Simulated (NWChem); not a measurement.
|  | SMILES | formula | geometry optimised at |
|---|---|---|---|
| A | CC(=O)[SiH2]F | C2H5FOSi | B3LYP/6-31G* (spherical d) |
| B | C=C[SiH](O)F | C2H5FOSi | B3LYP/6-31G* (spherical d) |
| C | C([SiH2]F)C=O | C2H5FOSi | B3LYP/6-31G* (spherical d) |
| D | C([SiH2]O)(=C)F | C2H5FOSi | B3LYP/6-31G* (spherical d) |

Question: Rank by dipole moment, lowest first, as NWChem gives it at CAM-B3LYP/def2-TZVP. Flexible species stand in one conformer each, which need not be the lowest.

Answer: D (0.39 D), A (1.44 D), B (2.30 D), C (2.58 D)
